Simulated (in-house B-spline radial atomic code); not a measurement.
Radial electron density of Rn VIII (Rn7+), [Kr] 4d10 4f14 5s2 5p5 5d10 6s1 10g1. Method: Dirac-Hartree-Fock, average of configuration, Fermi nucleus of rms radius 5.6915 fm. Calculated with a B-spline radial code for spherical atoms.

Columns: r (bohr), 4πr²n(r) (electrons per bohr), bar.

```
0.000394    4.097 #
0.000514    6.129 ##
0.000669    9.052 ##
0.000871    13.24 ####
 0.00113    19.05 #####
 0.00148    27.36 #######
 0.00192    38.08 ##########
  0.0025    52.02 ##############
 0.00326    69.04 ###################
 0.00425    88.06 ########################
 0.00553    106.7 #############################
  0.0072    121.6 #################################
 0.00938    128.7 ###################################
  0.0122    126.2 ##################################
  0.0159    117.7 ################################
  0.0207    113.5 ###############################
   0.027    124.8 ##################################
  0.0351    148.6 ########################################
  0.0457    163.6 ############################################
  0.0596      151 #########################################
  0.0776    131.3 ###################################
   0.101    140.8 ######################################
   0.132    155.9 ##########################################
   0.171    126.1 ##################################
   0.223    91.94 #########################
    0.29    103.7 ############################
   0.378    99.92 ###########################
   0.493    57.89 ################
   0.642    33.27 #########
   0.835    27.57 #######
    1.09    17.45 #####
    1.42    6.932 ##
    1.84    1.878 #
     2.4   0.3019 
    3.13  0.02771 
    4.07  0.02563 
    5.31 0.007339 
    6.91  0.01689 
       9  0.04334 
    11.7  0.01433 
    15.3 0.004969 
    19.9   0.1197 
    25.9  0.01264 
    33.7 2.693e-05 
    43.9 9.092e-10 
    56.6 4.083e-13
```

On this grid the curve has 6 maxima, near 0.00938, 0.0457, 0.132, 0.29, 9, 19.9 bohr.

The 5p3/2 radial function P(r) = rR(r), positive near the nucleus, with its small component Q(r) (sign convention: Q ≈ (P' + κP/r)/2c):

```
r (bohr)         P           Q
0.000871   0.00168   -0.000271
 0.00148  0.004475  -0.0007238
  0.0025   0.01158   -0.001879
 0.00425   0.02935   -0.004794
  0.0072      0.07    -0.01157
  0.0122    0.1517    -0.02572
  0.0207    0.2763    -0.04969
  0.0351    0.3504    -0.07426
  0.0596    0.1225    -0.06539
   0.101   -0.4048    0.001331
   0.171   -0.2223     0.04414
    0.29    0.6948   -0.009609
   0.493   -0.2125    -0.02138
   0.835    -1.279     0.01201
    1.42    -0.481    0.006805
     2.4  -0.02756   0.0004049
```

The calculation behind this took 1.7 s (wall time) on one thread (processor not recorded).
